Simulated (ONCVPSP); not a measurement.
# Building the ONCV potential for Po (LDA (Perdew-Zunger), scalar-relativistic).

```
Element                 : polonium
Generator               : ONCVPSP 4.0.1
Type                    : optimised norm-conserving Vanderbilt (ONCV)
Functional              : LDA (Perdew-Zunger)
Relativity              : scalar-relativistic
Frozen core             : [Xe] 4f14
Valence charge          : 16
Reference configuration : 5d10 6s2 6p2.5 (charge +1.5)
Partial waves           : 6s: rc 1.75 bohr, ncon 4, nbas 9, qcut 3.1 1/bohr, 1 projector; 6p: rc 2.30 bohr, ncon 4, nbas 7, qcut 2.9 1/bohr, 1 projector; 5d: rc 1.50 bohr, ncon 4, nbas 8, qcut 9.1 1/bohr, 2 projectors, debl 2.6 Ha
Local potential         : polynomial inside 1.40 bohr (lpopt 5, dvloc0 -1 Ha)
Core correction         : Teter function, fcfact 2.5, rcfact 1.8
```

All-electron outer shells of the reference configuration (LDA (Perdew-Zunger), scalar-relativistic, ld1.x):

| shell | level (eV) | outermost node (bohr) | outermost maximum (bohr) |
| --- | --- | --- | --- |
| 5s | -185.53 | 0.43 | 0.76 |
| 5p | -119.66 | 0.47 | 0.83 |
| 5d | -46.64 | 0.50 | 0.99 |
| 6s | -29.73 | 0.95 | 1.77 |
| 6p | -17.26 | 1.10 | 2.19 |

Calculated quality:

| Quantity | Value |
| --- | --- |
| Cutoffs needed | 37 Ha and 72 Ha (the cutoffs (Ha) at which the residual kinetic energy of the hardest occupied pseudo-wave falls to 1 and 0.1 mHa per electron) |
| Ghost test | ghosts flagged at negative energy: s at -175.3 eV, p at -61.8 eV; no localised positive-energy state flagged; a true bound ghost makes a file unfit for plane-wave use |
| Largest excitation error | -6.2 meV (all-electron minus pseudo) for 5d10 6s2 6p2, out of 4 test configurations |
| rms error of d²Exc/dni dnj | 4.64 mHa without and 1.20 mHa with the model core |

Generation and tests took about 3.3 s on one core of a shared server CPU.
